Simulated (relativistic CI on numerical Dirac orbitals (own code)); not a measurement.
**What each ingredient does to the levels of Ds X**

Base calculation: Dirac-Coulomb-Breit CI, orbitals from a KLI potential per configuration, model QED (radiative potential, 1s self-energy scaled to tabulated hydrogen-like ionisation energies), unscaled Slater integrals.

Configurations in the expansion (outside the closed core [Xe] 4f14 5d10): 5f¹⁴6s²6p⁶6d, 5f¹⁴6s²6p⁶7s, 5f¹⁴6s²6p⁶6f, 5f¹⁴6s²6p⁶7p, 5f¹⁴6s²6p⁵6d², 5f¹⁴6s²6p⁶6g, 5f¹⁴6s²6p⁶7d, 5f¹⁴6s²6p⁶8s, 5f¹⁴6s²6p⁵6d6f, 5f¹³6s²6p⁶6d², 5f¹⁴6s²6p⁶5g, 5f¹⁴6s²6p⁶8p, 5f¹⁴6s²6p⁵6d7s, 5f¹⁴6s²6p⁶7f, 5f¹⁴6s6p⁶6d², 5f¹³6s²6p⁶6d7s, 5f¹³6s²6p⁶6d5g, 5f¹⁴6s²6p⁶9s, 5f¹⁴6s²6p⁵6d6g, 5f¹⁴6s²6p⁵6d7p, 5f¹³6s²6p⁶6d7p, 5f¹⁴6s6p⁶6d6f. Double excitations out of closed p, d and f shells are left out; levels of such configurations are missing from the list, as are those of other unlisted configurations, and high levels can miss mixing partners.

Variants: (1) valence Slater integrals scaled by 0.9; (2) configuration mixing switched off; (3) one mean potential for all configurations. Shifts of the energy above 5f¹⁴6s²6p⁶6d ²D3/2, in cm⁻¹, for the lowest level and the first level of each name with at least 55 % of one term (blank where a level changes its place among those of its configuration and J or its character, or is not in the variant):

```tsv
Level	Base	Δ(1)	Δ(2)	Δ(3)
5f¹⁴6s²6p⁶6d ²D3/2	0	0	0	0
5f¹⁴6s²6p⁶6d ²D5/2	32311	+4	-475	-97
5f¹⁴6s²6p⁶7s ²S1/2	127516	+464	+2107	+25
5f¹⁴6s²6p⁶7p ²P°1/2	231844	+535	+2958	-20
5f¹⁴6s²6p⁶7p ²P°3/2	324459	-155	-1253	+220
5f¹⁴6s²6p⁵6d² ⁴D°1/2	355853	+2463	-3253	+61
5f¹⁴6s²6p⁵6d² ⁴G°9/2	392060	+1819	-2438	+202
5f¹⁴6s²6p⁵6d² ⁴G°11/2	400976	+1347	-2077	+221
5f¹⁴6s²6p⁵6d² ²H°11/2	427096	+1279	-1956	+317
5f¹⁴6s²6p⁵6d² ²P°1/2	444282	-44	-1192	+316
5f¹⁴6s²6p⁶7d ²D3/2	464529	-237	-1795	+466
5f¹⁴6s²6p⁵6d² ²P°3/2	472269	-2767	-1069	+206
5f¹⁴6s²6p⁶7d ²D5/2	477459	-242	-1859	+509
5f¹⁴6s²6p⁵6d7s ⁴P°1/2	485785	+1733	-4971	+840
5f¹⁴6s²6p⁶8s ²S1/2	501251	-555	-3718	+654
5f¹⁴6s²6p⁵6d7s ²P°1/2	510570	-840	-7654	+1193
5f¹³6s²6p⁶6d² ⁴F°9/2	518162	+1635	-1776	+16650
5f¹³6s²6p⁶6d² ⁴I°13/2	524102	+820	-3891	+11242
5f¹⁴6s²6p⁵6d7s ⁴F°9/2	528417	+935	-5993	-4062
```

At this charge transitions that keep the count of f electrons are usually good to a few per cent. Terms inside the open d or f shell come out 10 to 20 % too wide with unscaled integrals. Levels and lines within the n = 5 or 6 shells can be off by up to 10 % or somewhat more, and those that change n by about 2 %, since core polarisation is missing. Levels that differ in their count of f electrons can be misplaced by several ten thousand cm⁻¹, since the correlation energy of f electrons is missing or only estimated; rates across such gaps can be off by orders of magnitude.

Ionisation energy from one configuration of each of the two ions, the ground ones as tabulated or assumed: base 127.668 eV. The NIST ASD value (theoretical) is 128 ± 2.2 eV.

LS names give the leading component of a level, which can be under half, so a name can repeat, a term be missing and a line seem to break the LS rules.

Cost: 4 timed runs behind this took 1.5 to 4 s of wall time each, on one thread of Arm Neoverse V1. The hosts were shared, so the times are rough.
